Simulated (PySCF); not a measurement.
**Spin–spin coupling constants**

Bonds: Cu1-N2 1.868 Å, Cu1-C8 1.856 Å, N2-C3 1.154 Å, C3-C4 1.446 Å, C8-N9 1.165 Å. C4 carries H5, H6, H7.

Indirect spin–spin couplings were computed at PBE/pcJ-1 (pcSseg-1 on Cu) (PySCF) on a PBE0-D3(BJ)/def2-SVP structure, for the isolated molecule, without vibrational or relativistic corrections. Couplings are averaged over pairs made equivalent by symmetry, fast rotation or ring inversion, so a value needn't be that of the named pair in this geometry, while other rotamers aren't included; one pair stands for each set, and the list holds those of at least 0.8 Hz over up to four bonds.

Isotopes: 13C, 1H, 15N.

```csv
pair,bonds,J (Hz)
"N2, C3",1,-34.8
"C3, C4",1,?
"C4, H5",1,132.8
"C8, N9",1,-5.8
"N2, C4",2,1.0
"N2, C8",2,?
"C3, H5",2,-8.5
"H5, H6",2,-16.2
"N2, H5",3,?
"C3, C8",3,2.9
```

Problem. Estimate the withheld couplings, with signs.

Solution. 
- 1J(C3,C4) = 63.8 Hz (bond length 1.446 Å)
- 2J(N2,C8) = -10.9 Hz (angle at Cu1 180°)
- 3J(N2,H5) = -1.6 Hz

The PBE/pcJ-1 Cu:pcSseg-1 indirect spin-spin coupling run behind this (9 atoms in its input) took 36 s (wall time) on one thread of Arm Neoverse V1, with a peak memory of 0.69 GiB. The host was shared with other jobs, which can slow a run.
